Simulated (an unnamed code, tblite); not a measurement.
Spin states of trans-NiMe2(CO)2 (C₄H₆NiO₂), formally d⁸, each relaxed with PBE0-D4/def2-SVP in the unnamed code. Electronic energies in the gas phase.

The xTB rows come from tblite. LC-ωPBE has ω = 0.4 bohr⁻¹. The name describes the singlet; other states may take another shape.

Singlet geometry:

```csv
atom,x (Å),y (Å),z (Å)
Ni1,0.0036,0.0026,-0.0041
C2,1.1162,1.5335,-0.5945
H3,0.5858,2.4963,-0.5410
H4,1.3798,1.3490,-1.6506
H5,2.0522,1.6389,-0.0258
C6,-1.4545,0.8302,-0.5708
O7,-2.3968,1.3556,-0.9245
C8,-1.1082,-1.5349,0.5782
H9,-1.4121,-1.3438,1.6220
H10,-0.5650,-2.4916,0.5541
H11,-2.0220,-1.6584,-0.0225
C12,1.4487,-0.8226,0.5939
O13,2.3722,-1.3547,0.9858
```

Triplet geometry (C2v within 0.1 Å):

Cartesian coordinates in Å:
```
Ni 0.532 -0.315 0.435
C -1.420 -0.691 0.595
H -1.572 -1.434 1.397
H -1.811 -1.095 -0.350
H -1.972 0.228 0.847
C 0.845 -1.786 -0.655
O 0.800 -2.537 -1.507
C 0.899 1.000 -1.020
H 1.988 1.171 -1.075
H 0.394 1.955 -0.813
H 0.546 0.611 -1.987
C 0.511 0.983 1.762
O 0.261 1.909 2.373
```

Run but left out: HF/STO-3G, PBE-QIDH/def2-TZVP (singlet: restricted singlet, unstable in another Hartree–Fock run and untested here); HF/def2-SVP, HF/def2-TZVP, MP2/def2-SVP, MP2/def2-TZVP, CCSD/def2-SVP, CCSD(T)/def2-SVP (singlet: restricted singlet, unstable towards broken spin symmetry).

Only these spin states were relaxed.

```json
{"level": "GFN1-xTB", "triplet − singlet (kcal/mol)": "38.5", "lowest of these": "singlet"}
{"level": "GFN2-xTB", "triplet − singlet (kcal/mol)": "36.9", "lowest of these": "singlet"}
{"level": "PBE-D4/def2-TZVP", "triplet − singlet (kcal/mol)": "28.7", "lowest of these": "singlet"}
{"level": "r2SCAN-D4/def2-TZVP", "triplet − singlet (kcal/mol)": "26.4", "lowest of these": "singlet"}
{"level": "PBE0-D4/def2-TZVP", "triplet − singlet (kcal/mol)": "28.2", "lowest of these": "singlet"}
{"level": "LC-ωPBE/def2-TZVP", "triplet − singlet (kcal/mol)": "31.4", "lowest of these": "singlet"}
```

| state | donor atoms | mean metal–ligand distance (Å) | range (Å) | Mulliken spin on the metal (PBE0) |
| --- | --- | --- | --- | --- |
| singlet | 4 | 1.876 | 1.77–1.98 | 0 |
| triplet | 4 | 1.926 | 1.86–1.99 | 1.13 |

⟨S²⟩ at PBE0-D4/def2-TZVP: singlet 0.00 (pure 0.00), triplet 2.02 (pure 2.00).

Change of the triplet − singlet gap on mixing in exact exchange, in kcal/mol: PBE to PBE0 (25 % exact exchange) -0.5.

The xTB methods have no spin-polarisation term.

Wall times with 13 atoms in the input: PBE-D4/def2-TZVP single point in the unnamed code (2 runs), 6 to 11 s each on 4 threads; LC-wPBE/def2-TZVP single point in the unnamed code (2 runs), 7.5 to 21 s each on 4 threads; PBE0-D4/def2-TZVP single point in the unnamed code (2 runs), 10 to 24 s each on 4 threads; r2SCAN-D4/def2-TZVP single point in the unnamed code (2 runs), 14 to 24 s each on 4 threads; PBE0-D4/def2-SVP relaxation in the unnamed code (2 runs), 19 s to 3.4 min each on 4 threads. They ran on Arm Neoverse N1. Each time covers all that its run computed. The hosts were shared, and the unnamed code was a development build.
